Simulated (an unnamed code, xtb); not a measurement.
One start, two levels: H8O3Si3 (intended: SMILES O[SiH](O)[Si@H](O)[SiH3]), every atom displaced at random, sigma 0.10 A.

```xyz
14

O      1.8549    -0.3461     1.4435
Si     0.4663    -1.2763     0.6364
O     -0.1897    -2.3062     1.7833
Si    -0.8146     0.3417     0.0773
O     -1.9913    -0.5965    -0.9152
Si     0.3787     1.6740    -1.4668
H      2.3659     0.0941     0.9252
H      1.2051    -1.8837    -0.3221
H     -0.5309    -1.6105     2.5291
H     -1.4288     1.0572     1.0373
H     -2.6691    -0.9540    -0.5311
H      1.2808     2.2985    -0.7496
H      0.8186     0.9377    -2.5001
H     -0.7460     2.5701    -1.9473
```
Charge 0, spin multiplicity 1.

With GFN2-xTB in xtb the first stationary point (very flat minimum (lowest mode 4i cm⁻¹; its symmetry is not resolved)) lies 75.1 kcal/mol below the start; the intended bonds are there; point group C1.

Task: What does B3LYP (VWN5)/def2-TZVP, restricted as run in the unnamed code give from the same start?

Result: The same connectivity: the first stationary point (minimum) lies 77.2 kcal/mol below the start; the intended bonds are there; point group C1.
Bond lengths (Å): O1–Si2 1.656, O1–H7 0.960, Si2–O3 1.650, Si2–Si4 2.373, Si2–H8 1.482, O3–H9 0.962, Si4–O5 1.668, Si4–Si6 2.354, Si4–H10 1.496, O5–H11 0.961, Si6–H12 1.489, Si6–H13 1.484, Si6–H14 1.483; angles (°): Si2–O1–H7 119.8, O1–Si2–O3 107.3, O1–Si2–Si4 110.4, O1–Si2–H8 111.7, O3–Si2–Si4 111.4, O3–Si2–H8 103.7, Si4–Si2–H8 112.0, Si2–O3–H9 117.8, Si2–Si4–O5 112.0, Si2–Si4–Si6 113.0, Si2–Si4–H10 107.0, O5–Si4–Si6 106.6, O5–Si4–H10 110.8, Si6–Si4–H10 107.5 (the first ones only).  Bonds are judged by distance (1.2 times the sum of covalent radii, 1.32 for bridging hydrogen, 1.5 where pieces are held stiffly; atoms across a flat four-ring of two O, N, S or halogen bridges, and doubly bridged s-block atoms, are not joined).
